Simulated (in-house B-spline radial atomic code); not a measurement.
Ionisation energies along the 41-electron series, configuration [Kr] 4d5, as differences of self-consistent energies. Dirac energy differences include first-order Breit, QED and recoil terms. NIST's values go from ground level to ground level; the uncertainty of those that are theory runs from under 0.1 % in few-electron ions to several per cent in heavy many-electron ones. Computed with an all-electron radial atomic-structure program (B-spline basis): Dirac-Hartree-Fock, average of the configuration, finite nuclei.

For ions that NIST doesn't list, the configuration is carried over from the isoelectronic series.

```json
{"ion": "Cm55+", "configuration after": "[Kr] 4d4", "ionisation energy (eV)": "3391.5", "IE/(q+1)² (eV)": "1.0815", "Breit and QED recoil part (eV)": "-2.541", "tabulated value (eV)": "3360", "tabulated kind": "tabulated theory", "computed minus tabulated (eV)": "32"}
{"ion": "Bk56+", "configuration after": "[Kr] 4d4", "ionisation energy (eV)": "3503.0", "IE/(q+1)² (eV)": "1.0782", "Breit and QED recoil part (eV)": "-2.6692", "tabulated value (eV)": "3469", "tabulated kind": "tabulated theory", "computed minus tabulated (eV)": "34"}
{"ion": "Cf57+", "configuration after": "[Kr] 4d4", "ionisation energy (eV)": "3616.3", "IE/(q+1)² (eV)": "1.075", "Breit and QED recoil part (eV)": "-2.8015", "tabulated value (eV)": "3581", "tabulated kind": "tabulated theory", "computed minus tabulated (eV)": "35"}
{"ion": "Es58+", "configuration after": "[Kr] 4d4", "ionisation energy (eV)": "3731.5", "IE/(q+1)² (eV)": "1.072", "Breit and QED recoil part (eV)": "-2.9381", "tabulated value (eV)": "3694", "tabulated kind": "tabulated theory", "computed minus tabulated (eV)": "37"}
{"ion": "Fm59+", "configuration after": "[Kr] 4d4", "ionisation energy (eV)": "3848.4", "IE/(q+1)² (eV)": "1.069", "Breit and QED recoil part (eV)": "-3.079", "tabulated value (eV)": "3810", "tabulated kind": "tabulated theory", "computed minus tabulated (eV)": "38"}
{"ion": "Md60+", "configuration after": "[Kr] 4d4", "ionisation energy (eV)": "3967.2", "IE/(q+1)² (eV)": "1.0662", "Breit and QED recoil part (eV)": "-3.2243", "tabulated value (eV)": "3926", "tabulated kind": "tabulated theory", "computed minus tabulated (eV)": "41"}
{"ion": "No61+", "configuration after": "[Kr] 4d4", "ionisation energy (eV)": "4087.8", "IE/(q+1)² (eV)": "1.0634", "Breit and QED recoil part (eV)": "-3.3741", "tabulated value (eV)": "4045", "tabulated kind": "tabulated theory", "computed minus tabulated (eV)": "43"}
{"ion": "Lr62+", "configuration after": "[Kr] 4d4", "ionisation energy (eV)": "4210.2", "IE/(q+1)² (eV)": "1.0608", "Breit and QED recoil part (eV)": "-3.5284", "tabulated value (eV)": "4165", "tabulated kind": "tabulated theory", "computed minus tabulated (eV)": "45"}
{"ion": "Rf63+", "configuration after": "[Kr] 4d4", "ionisation energy (eV)": "4334.4", "IE/(q+1)² (eV)": "1.0582", "Breit and QED recoil part (eV)": "-3.6873", "tabulated value (eV)": "4287", "tabulated kind": "tabulated theory", "computed minus tabulated (eV)": "47"}
{"ion": "Db64+", "configuration after": "[Kr] 4d4", "ionisation energy (eV)": "4460.4", "IE/(q+1)² (eV)": "1.0557", "Breit and QED recoil part (eV)": "-3.8509", "tabulated value (eV)": "4411", "tabulated kind": "tabulated theory", "computed minus tabulated (eV)": "49"}
{"ion": "Sg65+", "configuration after": "[Kr] 4d4", "ionisation energy (eV)": "4588.3", "IE/(q+1)² (eV)": "1.0533", "Breit and QED recoil part (eV)": "-4.0193", "tabulated value (eV)": "4540", "tabulated kind": "tabulated theory", "computed minus tabulated (eV)": "48"}
{"ion": "Bh66+", "configuration after": "[Kr] 4d4", "ionisation energy (eV)": "4718.0", "IE/(q+1)² (eV)": "1.051", "Breit and QED recoil part (eV)": "-4.1925", "tabulated value (eV)": "4660", "tabulated kind": "tabulated theory", "computed minus tabulated (eV)": "58"}
{"ion": "Hs67+", "configuration after": "[Kr] 4d4", "ionisation energy (eV)": "4849.6", "IE/(q+1)² (eV)": "1.0488", "Breit and QED recoil part (eV)": "-4.3706", "tabulated value (eV)": "4790", "tabulated kind": "tabulated theory", "computed minus tabulated (eV)": "60"}
{"ion": "Mt68+", "configuration after": "[Kr] 4d4", "ionisation energy (eV)": "4983.0", "IE/(q+1)² (eV)": "1.0466", "Breit and QED recoil part (eV)": "-4.5538", "tabulated value (eV)": "4920", "tabulated kind": "tabulated theory", "computed minus tabulated (eV)": "63"}
{"ion": "Ds69+", "configuration after": "[Kr] 4d4", "ionisation energy (eV)": "5118.3", "IE/(q+1)² (eV)": "1.0445", "Breit and QED recoil part (eV)": "-4.7421", "tabulated value (eV)": "5060", "tabulated kind": "tabulated theory", "computed minus tabulated (eV)": "58"}
{"ion": "Rg70+", "configuration after": "[Kr] 4d4", "ionisation energy (eV)": "5255.3", "IE/(q+1)² (eV)": "1.0425", "Breit and QED recoil part (eV)": "-4.9353", "tabulated value (eV)": "-", "tabulated kind": "-", "computed minus tabulated (eV)": "-"}
{"ion": "Cn71+", "configuration after": "[Kr] 4d4", "ionisation energy (eV)": "5394.3", "IE/(q+1)² (eV)": "1.0406", "Breit and QED recoil part (eV)": "-5.1335", "tabulated value (eV)": "-", "tabulated kind": "-", "computed minus tabulated (eV)": "-"}
{"ion": "Fl73+", "configuration after": "[Kr] 4d4", "ionisation energy (eV)": "5677.7", "IE/(q+1)² (eV)": "1.0368", "Breit and QED recoil part (eV)": "-5.5451", "tabulated value (eV)": "-", "tabulated kind": "-", "computed minus tabulated (eV)": "-"}
{"ion": "Mc74+", "configuration after": "[Kr] 4d4", "ionisation energy (eV)": "5822.2", "IE/(q+1)² (eV)": "1.0351", "Breit and QED recoil part (eV)": "-5.7583", "tabulated value (eV)": "-", "tabulated kind": "-", "computed minus tabulated (eV)": "-"}
{"ion": "Lv75+", "configuration after": "[Kr] 4d4", "ionisation energy (eV)": "5968.6", "IE/(q+1)² (eV)": "1.0333", "Breit and QED recoil part (eV)": "-5.9767", "tabulated value (eV)": "-", "tabulated kind": "-", "computed minus tabulated (eV)": "-"}
{"ion": "Ts76+", "configuration after": "[Kr] 4d4", "ionisation energy (eV)": "6116.8", "IE/(q+1)² (eV)": "1.0317", "Breit and QED recoil part (eV)": "-6.2002", "tabulated value (eV)": "-", "tabulated kind": "-", "computed minus tabulated (eV)": "-"}
{"ion": "Og77+", "configuration after": "[Kr] 4d4", "ionisation energy (eV)": "6266.9", "IE/(q+1)² (eV)": "1.0301", "Breit and QED recoil part (eV)": "-6.4289", "tabulated value (eV)": "-", "tabulated kind": "-", "computed minus tabulated (eV)": "-"}
```

Where a p, d or f electron is removed, the computed value is a mean over both j, so it misses the tabulated one by a part of the spin-orbit splitting; averaging over terms and missing correlation add to the gap, relatively most at low charge.

Run times: 44 timed runs behind this took 0.4 to 1.3 s of wall time each (median 0.69 s), on one thread (processor not recorded).
